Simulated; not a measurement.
Several settings on one geometry of cis-ZrF2(amdMe)2 (C8H18F2N4Zr) (that of the charge 0 singlet, PBE-D4/def2-SVP). The program on 2 threads of AMD EPYC 7R13 on a shared host and a share (18 GiB) of an NVIDIA H100 80GB HBM3; times are rough.

```tsv
atom	x (Å)	y (Å)	z (Å)
Zr1	0.987	-0.065	1.197
F2	0.791	-0.797	2.991
F3	2.809	0.606	1.297
N4	-1.216	0.453	1.099
C5	-2.523	-0.098	1.342
C6	-0.998	1.749	0.838
C7	-2.108	2.751	0.648
N8	0.311	2.039	0.786
C9	0.855	3.321	0.419
H10	-3.003	0.309	2.265
H11	-2.440	-1.195	1.476
H12	-3.234	0.077	0.499
H13	-2.591	2.967	1.625
H14	-2.896	2.343	-0.016
H15	-1.741	3.704	0.226
H16	1.958	3.276	0.505
H17	0.507	4.148	1.081
H18	0.617	3.615	-0.631
N19	0.916	-2.121	0.357
C20	0.828	-3.488	0.805
C21	0.923	-1.742	-0.936
C22	0.902	-2.702	-2.096
N23	0.978	-0.416	-1.062
C24	1.042	0.274	-2.323
H25	-0.109	-3.997	0.473
H26	0.831	-3.502	1.912
H27	1.684	-4.115	0.463
H28	0.357	-2.276	-2.959
H29	0.443	-3.669	-1.819
H30	1.941	-2.907	-2.431
H31	0.981	1.365	-2.144
H32	0.206	0.007	-3.013
H33	1.994	0.085	-2.874
```

Totals from different functionals, basis sets or treatments of relativity can't be compared as stabilities.

In the def2 sets Zr takes a core potential; there is no spin–orbit coupling. Correlated methods freeze 14 core orbitals; core or outer-core shells of Zr are correlated, in sets that lack core-valence functions.

The spins typed aren't always the lowest for that charge.

(1) Give the basis size and estimate the energy, ⟨S²⟩ and time of these runs.

```csv
run,method,charge,state,further keys
1,RKS PBE-QIDH/def2-SVPD,0,singlet,fitting: {mean_field: def2-universal-jkfit}; nuclear_model: gaussian; scf: {omitted_lower_state_checks: [starts]}; forces asked
2,RKS r2SCAN50/def2-TZVP,0,singlet,"fitting: {mean_field: def2-universal-jkfit}; final_grid: {core_spheres: 20, valence_spheres: 16, degree: 47}"
3,RKS LDA (SPW92)/def2-SVPD,0,singlet,"fitting: {mean_field: def2-universal-jkfit}; final_grid: {core_spheres: 5, valence_spheres: 4, degree: 11}"
4,UKS B2GP-PLYP/def2-mTZVPP,-1,doublet,fitting: {mean_field: def2-universal-jkfit}; scf: {omitted_lower_state_checks: [starts]}
```

Results:

(1) 
| run | functions | energy (Eh) | ⟨S²⟩ | wall time |
| --- | --- | --- | --- | --- |
| 1 | 464 | -780.0555 | – | 14 s |
| 2 | 582 | -781.3870 | – | 6 s |
| 3 | 464 | -775.1555 | – | 3.3 s |
| 4 | 419 | -780.9706 | 0.77 | 12 s |

The highest occupied level of an anion often lies above zero with these methods, and sets without diffuse functions describe the outer electron poorly.
